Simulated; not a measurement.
Ac+, 88 electrons, occupied as [Rn] 7s1 7p1 (not the ground configuration).

Method: scalar-relativistic Kohn-Sham, PBE, spin-unpolarised, spherical densities, finite nucleus; Fermi nuclear charge, rms radius 5.6697 fm; computed with a radial shooting solver on a logarithmic mesh with Libxc functionals.

Energy parts (eV):
| part | energy |
|---|---|
| total | -699091.74 |
| kinetic | 810633.33 |
| electron-nucleus | -1759064.17 |
| Hartree | 261431.03 |
| exchange-correlation | -12091.93 |

Orbitals (lengths in bohr, moments of r in powers of bohr):
orbital  occ.  eigenvalue (eV)   <1/r>
1s          2        -106998.1   115.7
2s          2        -19762.15   27.25
2p          6        -16607.20   23.16
3s          2        -4934.774   10.07
3p          6        -4050.677   8.909
3d         10        -3241.725   8.297
4s          2        -1232.496   4.380
4p          6        -943.1581   3.884
4d         10        -637.8096   3.507
4f         14        -309.3099   3.154
5s          2        -270.9357   1.942
5p          6        -183.6255   1.679
5d         10         -88.6033   1.372
6s          2         -48.8894  0.8207
6p          6         -28.2487  0.6601
7s          1          -9.9516  0.3215
7p          1          -6.1743  0.2466

The highest occupied level is 7p at -6.174 eV. The density falls to 0.001 e/bohr^3 at r = 5.41 bohr.

Run time: the calculation behind this took 0.17 s of wall time on one thread (processor not recorded).
